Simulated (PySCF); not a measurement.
3-fluoro-2-(4-fluorothiophen-2-yl)thiophene (C₈H₄F₂S₂), SMILES c1cc(F)c(-c2cc(F)cs2)s1. Atoms are numbered in the order given.

```xyz
16

F      1.2905    -3.8170     0.0000
C      0.4686    -2.7656     0.0000
C     -0.8969    -2.8786     0.0000
S     -1.6287    -1.3099     0.0000
C     -0.0714    -0.5089     0.0000
C      0.0278     0.9351     0.0000
S     -1.3709     1.9871     0.0000
C     -0.3873     3.4106     0.0000
C      0.9516     3.1151     0.0000
C      1.1716     1.7122     0.0000
F      2.4028     1.1902     0.0000
C      0.9582    -1.4321     0.0000
H     -1.4932    -3.7876     0.0000
H     -0.8579     4.3918     0.0000
H      1.7575     3.8484     0.0000
H      2.0142    -1.1726     0.0000
```
Charge 0, spin multiplicity 1.

Geometry optimised at B3LYP-D3(BJ)/def2-SVP. The values are those of a single conformer.

These are PBE0/def2-SVP (PySCF) values and carry that method's errors.

ESP charges are fitted to the potential on shells at 1.4 to 2.0 van der Waals radii. Atomic charges (e):

```csv
atom,meta-Löwdin,Mulliken,ESP fit,IAO
F1,[?],-0.20,-0.16,-0.25
C2,0.26,0.29,0.27,0.27
C3,[?],-0.17,-0.37,-0.36
S4,[?],0.12,0.09,0.33
C5,-0.09,-0.12,-0.04,-0.13
C6,[?],-0.16,-0.16,-0.19
S7,[?],0.14,0.05,0.34
C8,[?],-0.09,-0.16,-0.29
C9,-0.16,-0.04,-0.42,-0.21
C10,0.25,0.26,0.44,0.26
F11,[?],-0.20,-0.19,-0.25
C12,-0.17,-0.06,-0.22,-0.22
H13,0.14,0.07,0.25,0.18
H14,0.14,0.08,0.21,0.18
H15,0.13,0.04,0.23,0.17
H16,[?],0.04,0.19,0.18
```

**Question.** Complete the blanks. (An estimate is asked for; the answer gives what the named calculation found.)

**Answer.** 
- F1, meta-Löwdin: -0.25
- C3, meta-Löwdin: -0.29
- S4, meta-Löwdin: 0.25
- C6, meta-Löwdin: -0.15
- S7, meta-Löwdin: 0.25
- C8, meta-Löwdin: -0.22
- F11, meta-Löwdin: -0.24
- H16, meta-Löwdin: 0.14

**Question.** Give the Mayer and Wiberg (Löwdin basis) orders of the bonds. (The exact figures need the calculation; the answer reports its results.)

**Answer.** 
```tsv
bond	Mayer	Wiberg
F1–C2	1.08	1.29
C2–C3	1.53	1.61
C3–S4	1.12	1.29
S4–C5	1.15	1.26
C5–C6	1.14	1.18
C6–S7	1.12	1.24
S7–C8	1.17	1.32
C8–C9	1.53	1.64
C6–C10	1.47	1.51
C9–C10	1.26	1.30
C10–F11	1.08	1.27
C2–C12	1.23	1.29
C5–C12	1.50	1.54
C3–H13	0.96	0.96
C8–H14	0.97	0.96
C9–H15	0.99	0.93
C12–H16	0.99	0.93
```
